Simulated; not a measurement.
The numbers below are computed, except where a source is named.
Ionisation of the neptunium ion Np2+, [Rn] 5f5, to Np3+, [Rn] 5f4, under several functionals. Scalar-relativistic Kohn-Sham, spin-polarised, spherical densities, point nucleus; open shells are filled with parallel spins first (spin-orbit coupling, left out, can overturn this in heavy ions); a radial shooting solver on a logarithmic mesh with Libxc functionals.

functional         E(Np2+) (hartree)  Exc (hartree)  IE (eV)  -e(HOMO) (eV)  <r> HOMO (bohr)  IE error (eV)
exchange-only LDA        -28742.7140      -457.1818   20.315         14.140            1.452         +0.615
revPBE                   -28767.3778      -481.8086   21.472         15.194            1.436         +1.772
PW91                     -28769.1156      -483.5242   21.578         15.305            1.438         +1.878
exchange-only PBE        -28761.0855      -475.4319   20.426         14.256            1.453         +0.726
PBEsol                   -28759.8508      -474.3313   21.531         15.251            1.436         +1.831

NIST Atomic Spectra Database: 19.7 eV (semi-empirical). Closest: exchange-only LDA. The Delta-SCF values span 1.26 eV, the total energies 26.40 hartree. The highest occupied level is 5f. Open shells are spherical and high-spin; term and fine-structure splittings are not resolved. Spin-orbit splitting is averaged out at the scalar-relativistic level.

Cost: 10 timed runs behind this needed 0.38 to 0.4 s of wall time each (median 0.4 s), on one thread (processor not recorded).
